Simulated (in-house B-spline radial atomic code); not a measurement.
RPA and G0W0 for the bohrium ion Bh⁷⁺, [Rn] 5f14, as one setting changes: the share of exact exchange in the PBE hybrid start. A dash marks a level of low quasi-particle weight. Computed with an all-electron radial atomic-structure program (B-spline basis): all electrons, scalar-relativistic (spin-free one-electron X2C), finite nucleus, each spin shell either full or empty, empty states to l = 9 with an (l + 1/2)⁻⁴ tail; G0W0 by contour deformation at full frequency.

Without the two-electron picture change, the correlation of inner shells comes somewhat too large for so heavy an element.

| share of exact exchange in the PBE hybrid start | mean-field level (eV) | G0W0 level (eV) | RPA correlation (Eh) |
| --- | --- | --- | --- |
| 0 | -122.23 | 5f -134.08 | -9.9287 |
| 0.1 | ? | ? | ? |
| 0.2 | -125.08 | 5f -134.09 | -9.8161 |
| 0.3 | -126.51 | 5f -134.09 | -9.7615 |
| 0.4 | -127.94 | 5f -134.08 | -9.7081 |
| 0.5 | ? | ? | ? |
| 0.6 | -130.82 | 5f -134.04 | -9.6042 |
| 0.7 | -132.26 | 5f -134.02 | -9.5538 |
| 0.8 | -133.71 | 5f -134.00 | -9.5043 |
| 0.9 | -135.17 | 5f -133.97 | -9.4556 |
| 1 | -136.63 | 5f -133.94 | -9.4079 |

Task: What belongs in the row for 0.1?

Result: mean-field level (eV): -123.65; G0W0 level (eV): 5f -134.09; RPA correlation (Eh): -9.8718.

Task: What belongs in the row for 0.5?

Result: mean-field level (eV): -129.38; G0W0 level (eV): 5f -134.06; RPA correlation (Eh): -9.6557.

Task: At what share of exact exchange does G0W0 leave the highest level unchanged?

Result: Near 0.82, where the shift changes sign (-0.282 eV at 0.8, +1.201 eV at 0.9).

Run times: 5 timed runs behind this needed 8.7 to 9.5 s of wall time each (median 8.9 s), on one thread (processor not recorded).
